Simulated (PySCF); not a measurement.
Isomers of C4H7ClSi, mass 118.001 u with the commonest isotopes. Computed with CAM-B3LYP/def2-SVPD in PySCF (dipole) on a GFN2-xTB geometry, gas phase. One conformer each, none proved a minimum here; rigid rotors.

Question: Order these by rotational constant A, smallest first.
A. `[Cl:1][SiH2:2][C@H:3]1[CH:4]=[CH:5][CH2:6]1` with Cl1–Si2–C3–C4 -170°
B. `C[SiH2]C#CCCl`
C. `[Cl:1][CH2:2]/[CH:3]=[C:4]1\[CH2:5][SiH2:6]1` with Cl1–C2–C3–C4 -112°
D. `[SiH3:1][CH2:2][C@@H:3]1[CH:4]=[C:5]1[Cl:6]` with Si1–C2–C3–C4 145°
E. `[Cl:1][CH2:2]/[CH:3]=[C:4]1/[CH2:5][SiH2:6]1` with Cl1–C2–C3–C4 108°
F. `C=C1C[SiH](Cl)C1`
G. `[Cl:1][CH2:2][C:3]1=[CH:4][CH2:5][SiH2:6]1` with Cl1–C2–C3–C4 119°
H. `[CH3:1][C@@H:2]1[CH:3]=[C:4]1[SiH2:5][Cl:6]` with C3–C4–Si5–Cl6 -127°

Answer: D (3578 MHz), H (3816 MHz), G (4826 MHz), B (5443 MHz), E (5649 MHz), A (6246 MHz), F (6522 MHz), C (7489 MHz).

Question: Order these by dipole moment, largest first.
A. `[CH3:1][C@@H:2]1[CH:3]=[C:4]1[SiH2:5][Cl:6]` with C3–C4–Si5–Cl6 -127°
B. `C[SiH2]C#CCCl`
C. `[Cl:1][CH2:2]/[CH:3]=[C:4]1/[CH2:5][SiH2:6]1` with Cl1–C2–C3–C4 108°
D. `[SiH3:1][CH2:2][C@@H:3]1[CH:4]=[C:5]1[Cl:6]` with Si1–C2–C3–C4 145°
E. `[Cl:1][CH2:2][C:3]1=[CH:4][CH2:5][SiH2:6]1` with Cl1–C2–C3–C4 119°
F. `C=C1C[SiH](Cl)C1`

Answer: C (2.45 D), E (2.17 D), A (1.65 D), D (1.43 D), B (1.29 D), F (1.00 D).

Question: Order these by rotational constant B, smallest first.
A. `C[SiH2]C#CCCl`
B. `C=C1C[SiH](Cl)C1`
C. `[CH3:1][C@@H:2]1[CH:3]=[C:4]1[SiH2:5][Cl:6]` with C3–C4–Si5–Cl6 -127°
D. `[Cl:1][CH2:2][C:3]1=[CH:4][CH2:5][SiH2:6]1` with Cl1–C2–C3–C4 119°
E. `[Cl:1][CH2:2]/[CH:3]=[C:4]1\[CH2:5][SiH2:6]1` with Cl1–C2–C3–C4 -112°
F. `[Cl:1][CH2:2]/[CH:3]=[C:4]1/[CH2:5][SiH2:6]1` with Cl1–C2–C3–C4 108°
G. `C1C[SiH2][C@H](C=1)Cl`

Answer: A (773.4 MHz), E (864.5 MHz), F (954.9 MHz), B (1231 MHz), D (1308 MHz), C (1417 MHz), G (1858 MHz).

```csv
SMILES,point group,Ia (u·Å²),Ib (u·Å²),Ic (u·Å²),κ,μa (D),μb (D),μc (D)
ClC/C=C1/C[SiH2]1,C1,89.46,529.23,562.63,-0.98,2.16,0.18,1.15
C[C@@H]1C=C1[SiH2]Cl,C1,132.43,356.70,460.50,-0.77,1.12,1.20,0.08
C=C1C[SiH](Cl)C1,Cs,77.49,410.61,430.40,-0.98,0.78,0.01,0.62
C[SiH2]C#CCCl,Cs,92.85,653.45,734.06,-0.96,0.81,1.01,0.01
Cl[C@H]1C=CC[SiH2]1,C1,133.51,272.03,355.70,-0.63,2.33,0.13,0.63
ClCC1=CC[SiH2]1,C1,104.72,386.28,445.89,-0.91,1.72,0.99,0.88
[SiH3]C[C@@H]1C=C1Cl,C1,141.26,380.94,498.05,-0.76,0.16,1.41,0.18
ClC/C=C1\C[SiH2]1,C1,67.48,584.57,590.78,-1.00,2.21,0.32,1.10
Cl[SiH2][C@H]1C=CC1,C1,80.92,408.28,456.75,-0.95,1.62,0.37,0.07
```

Time and hardware: 9 timed runs behind this (TDDFT CAM-B3LYP/def2-SVPD; inputs of 13 atoms) took 40 s to 1.9 min of wall time each (median 88 s), on one thread of Intel Xeon at 2.5 GHz or Intel Xeon at 2.7 GHz. The hosts were shared with other jobs.
